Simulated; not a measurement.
Question: Species: Rf2+. Configuration: [Rn] 5f14 7s2. Method: Dirac Kohn-Sham, PBEsol, spin-unpolarised, spherical densities, point nucleus; computed with a radial shooting solver on a logarithmic mesh with Libxc functionals. Some entries of the table are withheld. Estimate them.

| orbital | occ. | eigenvalue (Ry) | <r^2> (bohr^2) |
|---|---|---|---|
| 1s1/2 | 2 | -11594.77 | 0.0001799 |
| 2s1/2 | 2 | -2275.783 | 0.002596 |
| 2p1/2 | 2 | -2200.774 | 0.001734 |
| 2p3/2 | 4 | -1671.085 | 0.002889 |
| 3s1/2 | 2 | -596.9098 | 0.01697 |
| 3p1/2 | 2 | (1) | 0.01505 |
| 3p3/2 | 4 | (2) | 0.02106 |
| 3d3/2 | 4 | -387.6031 | 0.01555 |
| 3d5/2 | 6 | -364.2816 | 0.01710 |
| 4s1/2 | 2 | -163.5967 | 0.07697 |
| 4p1/2 | 2 | -148.0050 | 0.07569 |
| 4p3/2 | 4 | -113.2134 | 0.1008 |
| 4d3/2 | 4 | (3) | 0.09717 |
| 4d5/2 | 6 | (4) | 0.1046 |
| 4f5/2 | 6 | (5) | (6) |
| 4f7/2 | 8 | (7) | (8) |
| 5s1/2 | 2 | -39.79808 | 0.3083 |
| 5p1/2 | 2 | -33.24213 | 0.3264 |
| 5p3/2 | 4 | -23.89881 | 0.4352 |
| 5d3/2 | 4 | -14.56320 | 0.5149 |
| 5d5/2 | 6 | -13.20443 | 0.5582 |
| 6s1/2 | 2 | -7.05032 | 1.450 |
| 6p1/2 | 2 | -5.01669 | 1.765 |
| 6p3/2 | 4 | -3.48105 | 2.583 |
| 5f5/2 | 6 | -2.75638 | (9) |
| 5f7/2 | 8 | -2.53621 | (10) |
| 7s1/2 | 2 | -1.49845 | 8.852 |

Answer: 
(1) 3p1/2 eigenvalue (Ry): -563.2613
(2) 3p3/2 eigenvalue (Ry): -437.3294
(3) 4d3/2 eigenvalue (Ry): -89.60389
(4) 4d5/2 eigenvalue (Ry): -83.60469
(5) 4f5/2 eigenvalue (Ry): -52.49097
(6) 4f5/2 <r^2> (bohr^2): 0.09262
(7) 4f7/2 eigenvalue (Ry): -50.78622
(8) 4f7/2 <r^2> (bohr^2): 0.09598
(9) 5f5/2 <r^2> (bohr^2): 1.026
(10) 5f7/2 <r^2> (bohr^2): 1.094

Timing: the run behind this needed 0.29 s of wall time on one thread (processor not recorded).
